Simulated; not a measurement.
Mulliken charges of CH₃FGeOS, SMILES `[F][Ge]1([SH])[CH2][O]1` from ωB97M-V/def2-TZVPP (PBE0-D4/def2-TZVP geometry).

| atom | x (Å) | y (Å) | z (Å) | charge (e) |
| --- | --- | --- | --- | --- |
| F1 | -1.632 | 1.324 | 1.030 | -0.350 |
| Ge2 | -0.278 | 0.393 | 0.509 | 0.724 |
| S3 | 1.341 | 0.897 | 1.876 | -0.209 |
| C4 | -0.454 | -0.827 | -0.913 | -0.126 |
| O5 | 0.048 | 0.504 | -1.256 | -0.422 |
| H6 | 2.249 | 0.336 | 1.057 | 0.137 |
| H7 | -1.445 | -1.051 | -1.305 | 0.128 |
| H8 | 0.264 | -1.634 | -1.054 | 0.117 |

Problem. By hand: the dipole of these point charges (1 e Å = 4.8032 D).

Solution. Σ q r = (0.281, -0.755, 0.115) e Å, of length 0.814 e Å = 3.91 D.

Problem. How does the dipole of the full density compare? (Estimate.)

Solution. The program gave: (0.274, -0.490, 0.170) e Å, 2.82 D; the point charges give 1.39 times that, at 12° from its direction.

Point charges leave out the atoms' own dipoles, such as those of lone pairs, and Mulliken's split depends on the basis, so the two needn't agree.

Wall times of runs on this molecule (8 atoms): PBE0-D4/def2-TZVPP single point, 3 s; wB97M-V/def2-TZVPP single point, 10 s; PBE0-D4/def2-TZVP relaxation, 57 s. They ran on 4 threads of Arm Neoverse V1. The hosts were shared, and the program was a development build.
